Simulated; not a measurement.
Reactions of `C[CH2][Al]([Cl])[Br]`.

Program: an electronic-structure code. Geometries: PBE0-D4/def2-TZVP. ΔE: electronic, gas phase. CCSD(T)/CBS adds triple-zeta CCSD(T) − MP2 to the extrapolated MP2 energy (def2 sets, frozen cores). This one scheme is used for every species. DFT in def2-TZVPP. Triplets are unrestricted, without spin–orbit coupling. For Br outer-core shells are correlated without core-valence functions, which leaves a few kJ/mol of doubt a bond. Scalar relativity is left out up to krypton. One conformer a species, not always the lowest.

```tsv
reaction	CCSD(T)/CBS(def2) (kJ/mol)
`C[CH2][Al]([Cl])[Br]` + SiH₄ → `C[CH2][Al]([SiH3])[Cl]` + HBr	164
`C[CH2][Al]([Cl])[Br]` + H₂O → `C[CH2][Al]([OH])[Cl]` + HBr	?
`C[CH2][Al]([Cl])[Br]` + HBr → `[Cl][Al]([Br])[Br]` + ethane	-159
`C[CH2][Al]([Cl])[Br]` → `[CH3][Al]([Cl])[Br]` + `[CH2]` (triplet)	420
`C[CH2][Al]([Cl])[Br]` + silanol → `[SiH3][O][Al]([Cl])[Br]` + ethane	?
`C[CH2][Al]([Cl])[Br]` + HCl → `[Cl][Al]([Cl])[Br]` + ethane	-158
`C[CH2][Al]([Cl])[Br]` + NH₃ → `[NH2][Al]([Cl])[Br]` + ethane	-98
```

Fill in the missing values. (An estimate is asked.)

Computed: `C[CH2][Al]([Cl])[Br]` + H₂O → `C[CH2][Al]([OH])[Cl]` + HBr: +28.7 kJ/mol; `C[CH2][Al]([Cl])[Br]` + silanol → `[SiH3][O][Al]([Cl])[Br]` + ethane: -160.6 kJ/mol.

Largest T1 diagnostic: 0.011, for `[CH2]` (triplet).

Wall times of runs on species here (2 to 13 atoms): PBE0-D4/def2-TZVPP single point (16 runs), 0.2 to 8 s each; PBE0-D4/def2-TZVP vibrational analysis (15 runs), 0.8 s to 5.9 min each. They ran on 2 to 4 threads of various AMD EPYC and Arm Neoverse processors (where recorded). Some hosts were shared with other jobs. The program was a development build.
